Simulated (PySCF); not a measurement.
A PySCF script (with the pyscf-properties extension) for the NMR shieldings of `FBOBC#CC`, C₃H₅B₂FO, on a GFN2-xTB geometry:

```python
import basis_set_exchange as bse
import numpy as np
from pyscf import gto, dft
from pyscf.prop import nmr

atoms = """
C     2.807835    0.674757    0.393886
C     1.515741    0.133005    0.042825
C     0.440516   -0.326377   -0.255446
B    -0.911056   -0.899999   -0.644605
O    -2.001134   -0.550978    0.005623
B    -3.063377   -0.119078    0.604218
F    -3.691195    0.954679    0.103720
H     2.694683    1.499121    1.097468
H     3.313828    1.036088   -0.501070
H     3.419642   -0.101892    0.852463
H    -0.995311   -1.684069   -1.523427
H    -3.528974   -0.615942    1.563039
"""
names = dict.fromkeys(["C", "B", "O", "F", "H"], "pcSseg-1")
basis = {el: gto.basis.parse(bse.get_basis(n, elements=[el], fmt="nwchem")) for el, n in names.items()}
mol = gto.M(atom=atoms, basis=basis, charge=0, verbose=0)
mf = dft.RKS(mol, xc="PBE0")
mf.grids.level = 2
mf.grids.alignment = dft.numint.BLKSIZE   # the property module wants whole blocks of grid points
mf.conv_tol = 1e-9
mf.kernel()

calc = nmr.RKS(mf)   # GIAO
C = mf.mo_coeff
Co = C[:, mf.mo_occ > 0]
resp = mf.gen_response(singlet=True, hermi=2)
def vind(x):   # induced exchange potential for any number of trial vectors
    d = np.einsum("pi,xij,qj->xpq", C, 2 * x.reshape(-1, C.shape[1], Co.shape[1]), Co, optimize=True)
    return np.einsum("xpq,pi,qj->xij", resp(d - d.transpose(0, 2, 1)), C, Co, optimize=True).ravel()
mo1, _ = nmr.rhf.solve_mo1(calc, with_cphf=vind)
sigma = calc.kernel(mo1)
for i, s in enumerate(sigma):   # ppm
    print("%2d %-2s %9.2f" % (i, mol.atom_pure_symbol(i), np.trace(s) / 3))
```

**Question.** Give the expected output.

**Answer.** 
```
 0 C     180.73
 1 C      69.85
 2 C      93.97
 3 B      71.59
 4 O      79.95
 5 B      81.62
 6 F     243.57
 7 H      29.59
 8 H      29.50
 9 H      29.53
10 H      26.84
11 H      27.28
```

These numbers come from an equivalent density-fitted implementation of the same equations, which agrees with the script to about 0.01 ppm for H and up to a few tenths of a ppm for heavy atoms, so last digits may differ.

Size and cost of the density-fitted run: 144 basis functions, 24 s wall time on 1 thread of an Arm Neoverse N1, shared host; peak memory 0.69 GiB.
